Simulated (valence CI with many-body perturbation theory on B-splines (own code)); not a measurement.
Results of a calculation; reference values are marked as such.
**Ac XXXIX: what each term of the Hamiltonian does**

Method: configuration interaction combined with many-body perturbation theory (CI+MBPT): five valence electrons over a frozen Dirac-Fock core [Kr] 4d10, a basis of 7 s, 7 p, 7 d, 7 f, 4 g, 2 h functions for each j, with the one-electron correlation potential Σ1, the two-electron term Σ2, the three-electron term Σ3, Breit, model QED; selected CI, second order for the rest, scaled by the run's own slope (own B-spline code, finite nucleus).

The last digits are not significant, and no measured levels were compared; by estimate large intervals hold to a few tenths of a per cent, small ones and those within an open d or f shell to about a per cent. Core correlation moves these levels by up to 8300 cm⁻¹, and in measured spectra 5 to 20 % of such shifts remained as error; rates that hang on mixing are uncertain with them. Among the levels kept, up to 630 cm⁻¹ of a level comes from second order outside the variational space, and about a tenth of that is noise between levels of different J, which matters for small intervals. Only levels of the ground parity were solved; by the run's estimate the other parity begins above the list, which can be wrong where configurations are misplaced.

Each rung adds one term. CI alone is the Dirac-Coulomb CI over the frozen core; QED comes last and gives the full result, which names the levels. Energies are above (4f5/2^5) J=5/2 on the same rung, in cm⁻¹.

Levels are named by their leading jj configuration (3d3/2^4 stands for four electrons in 3d with j = 3/2), which in mixed levels can hold well under half, so a name can repeat and another be missing. Letters in brackets count levels of one name in rising energy.

```csv
Level,CI alone
(4f5/2^4 4f7/2) J=7/2 [a],60207
(4f5/2^4 4f7/2) J=5/2,72301
(4f5/2^4 4f7/2) J=3/2 [a],77637
(4f5/2^4 4f7/2) J=1/2,87600
(4f5/2^4 4f7/2) J=9/2 [a],94643
(4f5/2^4 4f7/2) J=15/2,105954
(4f5/2^4 4f7/2) J=11/2 [a],110318
(4f5/2^4 4f7/2) J=7/2 [b],113266
(4f5/2^4 4f7/2) J=13/2,117974
(4f5/2^4 4f7/2) J=9/2 [b],134428
(4f5/2^3 4f7/2^2) J=5/2 [a],147174
(4f5/2^4 4f7/2) J=11/2 [b],154728
(4f5/2^3 4f7/2^2) J=9/2 [a],159241
(4f5/2^3 4f7/2^2) J=5/2 [b],159610
(4f5/2^3 4f7/2^2) J=15/2 [a],167045
(4f5/2^3 4f7/2^2) J=3/2 [a],163964
```

Problem. What do these energies become with core correlation, Breit and QED?

Solution. (4f5/2^4 4f7/2) J=7/2 [a] 60837 (+630); (4f5/2^4 4f7/2) J=5/2 72556 (+255); (4f5/2^4 4f7/2) J=3/2 [a] 78152 (+515); (4f5/2^4 4f7/2) J=1/2 87415 (-185); (4f5/2^4 4f7/2) J=9/2 [a] 93665 (-978); (4f5/2^4 4f7/2) J=15/2 101272 (-4682); (4f5/2^4 4f7/2) J=11/2 [a] 107809 (-2509); (4f5/2^4 4f7/2) J=7/2 [b] 112393 (-873); (4f5/2^4 4f7/2) J=13/2 113790 (-4184); (4f5/2^4 4f7/2) J=9/2 [b] 131901 (-2527); (4f5/2^3 4f7/2^2) J=5/2 [a] 146276 (-898); (4f5/2^4 4f7/2) J=11/2 [b] 151521 (-3206); (4f5/2^3 4f7/2^2) J=9/2 [a] 158884 (-357); (4f5/2^3 4f7/2^2) J=5/2 [b] 159715 (+106); (4f5/2^3 4f7/2^2) J=15/2 [a] 163881 (-3164); (4f5/2^3 4f7/2^2) J=3/2 [a] 165144 (+1180).

Problem. How does the ionisation energy move along the ladder, and which term matters most?

Solution. CI alone 1653.7, + Σ1 1657.4, + Σ2 1670.8, + Σ3 1670.9, + Breit 1670.2, + QED 1670.3 eV. The largest step is Σ2, 13.4 eV. NIST lists 1680 ± 80 eV (theoretical).

Timing: the run behind this took 9.5 min of wall time on one thread of Intel Xeon at 2.3 GHz. The host was shared, so the time is rough.
